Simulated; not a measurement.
Input (B3LYP-D3(BJ)/def2-TZVP):

Input:
```yaml
crystal:
  periodic: [false, false, false]
  atoms:
    - {symbol: Al, position_ang: [-0.01212086, -0.00007525, -0.02367997]}
    - {symbol: I, position_ang: [-0.20622490, 2.02638094, -1.62504118]}
    - {symbol: I, position_ang: [0.14805716, -2.03751289, 1.56742719]}
basis:
  gaussian:
    orbitals: def2-TZVP
hamiltonian:
  xc: b3lyp
  dispersion: d3bj
magnetization: {spin_polarized: true, initial_magnetization: 1}
relax: {f_tol: 0.002, max_steps: 150}
```

Output:

```
Functional definition: B3LYP
integrals: 0.06 GiB planned
1081 factors; their error is unknown
mean field: 0.79 GiB planned
mean field evaluation 1: about -22805.6919 eV, gradient 8.7e0 eV
mean field evaluation 2: about -22805.0628 eV, gradient 1.4e1 eV
mean field evaluation 4: about -22806.2987 eV, gradient 6.4e-1 eV
mean field evaluation 8: about -22806.7548 eV, gradient 6.4e-2 eV
mean field evaluation 16: about -22806.7548 eV, gradient 6.8e-5 eV
mean field -22806.75479186 eV, -838.1327796272 hartree, gradient 6.8e-5 eV, S^2 0.754023; 0 other end points of the search recorded, 0 dependent functions left out
the calculation of the forces begins
reference -22806.75500137 eV, -838.1327873266 hartree; 32, 31 occupied and 105, 106 virtual orbitals, 1081 factors
relax step   1: F+E_penalty+E_count = -22806.96056688 eV  Δ(F+E_penalty+E_count) = +0.000e0 eV  max|allowed force component| = 4.158e-2 eV/Å  Δτ_max = 0.0000 Å  (32 SCF iters, accepted)
these checks for a lower state are left out or cut short: starts, cluster_reference, orbital_swaps, neighbouring_geometries, increment
integrals: 0.06 GiB planned
1081 factors; their error is unknown
mean field: 0.79 GiB planned
mean field -22806.75683472 eV, -838.1328547009 hartree, gradient 1.7e-5 eV, S^2 0.754054; 0 other end points of the search recorded, 0 dependent functions left out
the calculation of the forces begins
reference -22806.75704445 eV, -838.1328624083 hartree; 32, 31 occupied and 105, 106 virtual orbitals, 1081 factors
relax step   2: F+E_penalty+E_count = -22806.96219434 eV  Δ(F+E_penalty+E_count) = -1.627e-3 eV  max|allowed force component| = 6.824e-2 eV/Å  Δτ_max = 0.0164 Å  (38 SCF iters, accepted)
these checks for a lower state are left out or cut short: starts, cluster_reference, orbital_swaps, neighbouring_geometries, increment
integrals: 0.06 GiB planned
1081 factors; their error is unknown
mean field: 0.79 GiB planned
mean field evaluation 32: about -22806.7635 eV, gradient 1.8e-5 eV
mean field -22806.76346253 eV, -838.1330982685 hartree, gradient 1.8e-5 eV, S^2 0.754122; 0 other end points of the search recorded, 0 dependent functions left out
the calculation of the forces begins
reference -22806.76367235 eV, -838.1331059793 hartree; 32, 31 occupied and 105, 106 virtual orbitals, 1081 factors
relax step   3: F+E_penalty+E_count = -22806.96890449 eV  Δ(F+E_penalty+E_count) = -6.710e-3 eV  max|allowed force component| = 1.514e-1 eV/Å  Δτ_max = 0.0368 Å  (38 SCF iters, accepted)
these checks for a lower state are left out or cut short: starts, cluster_reference, orbital_swaps, neighbouring_geometries, increment
integrals: 0.06 GiB planned
1081 factors; their error is unknown
mean field: 0.79 GiB planned
mean field -22806.86991030 eV, -838.1370101517 hartree, gradient 1.3e-5 eV, S^2 0.754658; 0 other end points of the search recorded, 0 dependent functions left out
the calculation of the forces begins
reference -22806.87012042 eV, -838.1370178737 hartree; 32, 31 occupied and 105, 106 virtual orbitals, 1081 factors
relax step   4: F+E_penalty+E_count = -22807.07705143 eV  Δ(F+E_penalty+E_count) = -1.081e-1 eV  max|allowed force component| = 3.895e-1 eV/Å  Δτ_max = 0.2000 Å  (41 SCF iters, accepted)
these checks for a lower state are left out or cut short: starts, cluster_reference, orbital_swaps, neighbouring_geometries, increment
integrals: 0.06 GiB planned
1081 factors; their error is unknown
mean field: 0.79 GiB planned
mean field -22807.00902979 eV, -838.1421226988 hartree, gradient 1.5e-5 eV, S^2 0.754660; 0 other end points of the search recorded, 0 dependent functions left out
the calculation of the forces begins
reference -22807.00923982 eV, -838.1421304173 hartree; 32, 31 occupied and 105, 106 virtual orbitals, 1081 factors
relax step   5: F+E_penalty+E_count = -22807.21915143 eV  Δ(F+E_penalty+E_count) = -1.421e-1 eV  max|allowed force component| = 4.378e-1 eV/Å  Δτ_max = 0.1949 Å  (40 SCF iters, accepted)
these checks for a lower state are left out or cut short: starts, cluster_reference, orbital_swaps, neighbouring_geometries, increment
integrals: 0.06 GiB planned
1081 factors; their error is unknown
mean field: 0.80 GiB planned
mean field -22807.13961206 eV, -838.1469215088 hartree, gradient 2.1e-5 eV, S^2 0.754214; 0 other end points of the search recorded, 0 dependent functions left out
the calculation of the forces begins
reference -22807.13982183 eV, -838.1469292178 hartree; 32, 31 occupied and 105, 106 virtual orbitals, 1081 factors
relax step   6: F+E_penalty+E_count = -22807.35732527 eV  Δ(F+E_penalty+E_count) = -1.382e-1 eV  max|allowed force component| = 4.946e-1 eV/Å  Δτ_max = 0.1960 Å  (39 SCF iters, accepted)
these checks for a lower state are left out or cut short: starts, cluster_reference, orbital_swaps, neighbouring_geometries, increment
integrals: 0.06 GiB planned
1081 factors; their error is unknown
mean field: 0.80 GiB planned
mean field evaluation 64: about -22807.2054 eV, gradient 4.1e-4 eV
mean field -22807.20539820 eV, -838.1493391047 hartree, gradient 2.4e-5 eV, S^2 0.753799; 0 other end points of the search recorded, 0 dependent functions left out
the calculation of the forces begins
reference -22807.20560588 eV, -838.1493467369 hartree; 32, 31 occupied and 105, 106 virtual orbitals, 1081 factors
relax step   7: F+E_penalty+E_count = -22807.43668743 eV  Δ(F+E_penalty+E_count) = -7.936e-2 eV  max|allowed force component| = 4.987e-1 eV/Å  Δτ_max = 0.1955 Å  (39 SCF iters, accepted)
these checks for a lower state are left out or cut short: starts, cluster_reference, orbital_swaps, neighbouring_geometries, increment
integrals: 0.06 GiB planned
1081 factors; their error is unknown
mean field: 0.80 GiB planned
mean field -22807.23155031 eV, -838.1503001771 hartree, gradient 2.3e-5 eV, S^2 0.753480; 0 other end points of the search recorded, 0 dependent functions left out
the calculation of the forces begins
reference -22807.23175664 eV, -838.1503077596 hartree; 32, 31 occupied and 105, 106 virtual orbitals, 1081 factors
relax step   8: F+E_penalty+E_count = -22807.46785114 eV  Δ(F+E_penalty+E_count) = -3.116e-2 eV  max|allowed force component| = 3.455e-1 eV/Å  Δτ_max = 0.0502 Å  (35 SCF iters, accepted)
these checks for a lower state are left out or cut short: starts, cluster_reference, orbital_swaps, neighbouring_geometries, increment
integrals: 0.06 GiB planned
1081 factors; their error is unknown
mean field: 0.80 GiB planned
mean field -22807.24515621 eV, -838.1508001846 hartree, gradient 6.4e-6 eV, S^2 0.753178; 0 other end points of the search recorded, 0 dependent functions left out
the calculation of the forces begins
reference -22807.24536154 eV, -838.1508077304 hartree; 32, 31 occupied and 105, 106 virtual orbitals, 1081 factors
relax step   9: F+E_penalty+E_count = -22807.48369652 eV  Δ(F+E_penalty+E_count) = -1.585e-2 eV  max|allowed force component| = 3.536e-2 eV/Å  Δτ_max = 0.0287 Å  (36 SCF iters, accepted)
these checks for a lower state are left out or cut short: starts, cluster_reference, orbital_swaps, neighbouring_geometries, increment
integrals: 0.06 GiB planned
1081 factors; their error is unknown
mean field: 0.80 GiB planned
mean field -22807.24437640 eV, -838.1507715273 hartree, gradient 1.6e-5 eV, S^2 0.753143; 0 other end points of the search recorded, 0 dependent functions left out
the calculation of the forces begins
reference -22807.24458151 eV, -838.1507790647 hartree; 32, 31 occupied and 105, 106 virtual orbitals, 1081 factors
relax step  10: F+E_penalty+E_count = -22807.48393181 eV  Δ(F+E_penalty+E_count) = -2.353e-4 eV  max|allowed force component| = 1.078e-2 eV/Å  Δτ_max = 0.0105 Å  (36 SCF iters, accepted)
these checks for a lower state are left out or cut short: starts, cluster_reference, orbital_swaps, neighbouring_geometries, increment
integrals: 0.06 GiB planned
1081 factors; their error is unknown
mean field: 0.80 GiB planned
mean field evaluation 96: about -22807.2445 eV, gradient 3.9e-4 eV
mean field -22807.24454714 eV, -838.1507778019 hartree, gradient 1.6e-5 eV, S^2 0.753139; 0 other end points of the search recorded, 0 dependent functions left out
the calculation of the forces begins
reference -22807.24475226 eV, -838.1507853397 hartree; 32, 31 occupied and 105, 106 virtual orbitals, 1081 factors
relax step  11: F+E_penalty+E_count = -22807.48395030 eV  Δ(F+E_penalty+E_count) = -1.848e-5 eV  max|allowed force component| = 4.177e-4 eV/Å  Δτ_max = 0.0028 Å  (37 SCF iters, accepted)
integrals: 0.06 GiB planned
1081 factors; their error is unknown
mean field: 0.80 GiB planned
mean field -22807.24454714 eV, -838.1507778019 hartree, gradient 1.6e-5 eV, S^2 0.753139; 1 other end points of the search recorded, 0 dependent functions left out
the calculation of the forces begins
reference -22807.24475226 eV, -838.1507853397 hartree; 32, 31 occupied and 105, 106 virtual orbitals, 1081 factors
Total energy: -22807.48415541 eV, -838.1595832433 hartree
Atom 0 at     0.744819     0.245387     0.204771 Å, force     0.000418     0.000135     0.000126 eV/Å
Atom 1 at    -0.556282     1.577737    -1.483240 Å, force    -0.000224     0.000110    -0.000202 eV/Å
Atom 2 at    -0.258825    -1.834332     1.197175 Å, force    -0.000193    -0.000245     0.000076 eV/Å
Dipole moment:     0.226561     0.073468     0.068380 e Å
```
